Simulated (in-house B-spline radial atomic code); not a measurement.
# Pa⁶⁺: [Xe] 4f14 (5d3/2)4 (5d5/2)5 5f1 6s1 6p6 (with a hole in an inner shell)

Computed with an all-electron radial atomic-structure program (B-spline basis): Dirac-Hartree-Fock, average of the jj configuration, Fermi nucleus of rms radius 5.69952 fm.

Effective charges: Z_r = [3n² - l(l+1)]/(2<r>) from the radius, Z_e = n√(-2ε) from the energy, and Slater's rules. Values are occupation-weighted means over j. An effective charge above Z reflects the relativistic contraction of the inner shells.

| shell | electrons | ε (eV) | <r> (bohr) | Z_r | Z_e | Slater |
| --- | --- | --- | --- | --- | --- | --- |
| 1s | 2 | -113490 | 0.01388 | 108.08 | 91.33 | 90.70 |
| 2s | 2 | -21359 | 0.05748 | 104.39 | 79.24 | 86.85 |
| 2p | 6 | -18144 | 0.05337 | 93.68 | 73.04 | 86.85 |
| 3s | 2 | -5513.1 | 0.1495 | 90.33 | 60.39 | 79.75 |
| 3p | 6 | -4591 | 0.1527 | 81.88 | 55.11 | 79.75 |
| 3d | 10 | -3637.9 | 0.1404 | 74.81 | 49.06 | 69.85 |
| 4s | 2 | -1497.4 | 0.3255 | 73.74 | 41.96 | 63.25 |
| 4p | 6 | -1187.1 | 0.3474 | 66.21 | 37.36 | 63.25 |
| 4d | 10 | -827.26 | 0.3632 | 57.81 | 31.19 | 51.85 |
| 4f | 14 | -460.8 | 0.3616 | 49.78 | 23.28 | 40.45 |
| 5s | 2 | -402 | 0.6845 | 54.78 | 27.18 | 33.35 |
| 5p | 6 | -301.71 | 0.7592 | 48.08 | 23.55 | 33.35 |
| 5d | 9 | -180.7 | 0.8895 | 38.79 | 18.22 | 20.20 |
| 6s | 1 | -122.66 | 1.443 | 37.42 | 18.02 | 13.60 |
| 6p | 6 | -90.059 | 1.667 | 31.79 | 15.44 | 13.60 |
| 5f | 1 | -76.618 | 1.24 | 25.41 | 11.87 | 14.00 |

The least bound orbital is 5f7/2 at -75.88 eV, while the most diffuse is 6p3/2 (<r> = 1.72 bohr against 1.25 bohr): energy order and size order differ. The part-filled 5d shell lies below the filled 6p shell in orbital energy.

For the 1s electron the small component carries 12.4 % of the norm, the zero-frequency Breit interaction raises the level by 491.8 eV, self-energy by 334.9 eV, and vacuum polarisation lowers it by 82.2 eV.

The calculation behind this needed 1.6 s of wall time on one thread (processor not recorded).
